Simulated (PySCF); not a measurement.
C₇H₄ClFO (charge -1 and doublet state).
Z-matrix (Å and degrees, GFN2-xTB geometry), rows numbered from 1:
```
O 
C   1  1.2432
C   2  1.4389  1  119.12
C   3  1.3878  2  131.93  1   179.88
C   4  1.3763  3  130.57  2     0.11
C   5  1.4132  4  127.17  3    -0.04
C   6  1.3732  5  127.36  4     0.02
F   7  1.3787  6  112.91  5   179.95
C   7  1.3911  6  131.67  5    -0.01
Cl  9  1.7479  2  113.73  1     0.02
H   3  1.0842  2  111.75  1     0.01
H   4  1.0890  3  114.43  2  -179.91
H   5  1.0844  4  117.30  3  -179.96
H   6  1.0826  5  117.28  4   179.99
```

The species is `[O-][C]1C(Cl)=C(C=CC=C1)F` [radical] (charge -1).

The calculation used UKS B3LYP, pcH-1 on C Cl F H O, non-relativistic, mean-field spin-orbit, GIAO in PySCF 2.14.0. Whether the extra electron is bound in the gas phase wasn't checked; a finite basis holds it in any case. Couplings are sensitive to structure, and on GFN2-xTB geometries they can be far from those on DFT ones, by a factor of two or more for some ions and for spin on atoms past the first row. The SCF solution wasn't tested for stability.

Largest spin populations (Mulliken): C3 (+0.42), C9 (+0.34), C5 (+0.23) and C6 (+0.21). Four atoms exceed +0.15. The positive populations add up to 1.21 and the negative ones to -0.21, together 2S = 1.

**Question.** McConnell's relation a(H) = Q·ρ ties the coupling of a proton on a planar π carbon to the spin population of that carbon. What Q do the computed values give?

**Answer.** 
```json
{"H": "H11", "C": "C3", "ρ(C)": "+0.415", "a(H) (G)": "-9.58", "a/ρ (G)": "-23.1"}
{"H": "H13", "C": "C5", "ρ(C)": "+0.232", "a(H) (G)": "-5.70", "a/ρ (G)": "-24.6"}
{"H": "H14", "C": "C6", "ρ(C)": "+0.209", "a(H) (G)": "-5.40", "a/ρ (G)": "-25.9"}
```

A least-squares line through the origin gives Q = -23.8 G with Mulliken populations. In every row coupling and population have opposite signs.

**Question.** Leave H13 and its like out of the fit. How well does the relation then predict its coupling?

**Answer.** The other protons give Q = -23.6 G, so a = -23.6 × 0.232 ≈ -5.47 G, against the computed -5.70 G.

Couplings in gauss use g_iso = 2.0034.

The SMILES draws the unpaired electron on C2; the largest computed Mulliken spin population is on C3 (0.42 against -0.06).

Run time: the PySCF run behind this (14 atoms in its input) took 2.3 min (wall time) on one thread of Arm Neoverse V1, with a peak memory of 1.1 GiB. The host was shared, so the time is rough.
